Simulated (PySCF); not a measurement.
A GIAO shielding run with PySCF (density fitting, non-relativistic, gas phase) on `S(CCC)[SiH]1CCC1`, C$_{6}$H$_{14}$SSi:

```
$ OMP_NUM_THREADS=1 python probes_run.py task.json out

{"job": {"kind": "nmr", "xc": "PBE0", "basis": "pcSseg-1"}, "charge": 0, "multiplicity": 1}
C     -3.190792    -0.275923     1.026731
C     -2.376595    -0.311860    -0.259113
C     -1.659255     1.001422    -0.523854
S     -0.462205     1.461135     0.783591
Si     0.991604    -0.101676     0.559538
C      1.714742    -0.417832    -1.179096
C      3.138447    -0.272021    -0.609344
C      2.821345     0.384331     0.746980
H     -3.962486     0.488193     0.965967
H     -2.547406    -0.044348     1.872315
H     -3.667420    -1.236806     1.202986
H     -1.642514    -1.120214    -0.210967
H     -3.037526    -0.510570    -1.107407
H     -2.368460     1.828023    -0.546902
H     -1.117178     0.969065    -1.468411
H      0.565352    -1.297594     1.290926
H      1.524750    -1.373222    -1.661033
H      1.492895     0.365942    -1.901950
H      3.588921    -1.252075    -0.460198
H      3.804668     0.315740    -1.239317
H      3.373612    -0.036733     1.581532
H      3.005093     1.456408     0.735391
```

Hardware: 1 thread of an Intel Xeon Platinum 8488C, shared host. The job also computes population analyses, field gradients, ring-centre shieldings.

Q: How large is the calculation?

A: 80 electrons, 220 basis functions and 1184 auxiliary functions.

Q: How long does it take, and how much memory does it need?

A: 78 s of wall time, with 12 SCF cycles and 4 response iterations; peak memory 1.1 GiB. Times on a shared host scatter by some tens of per cent.
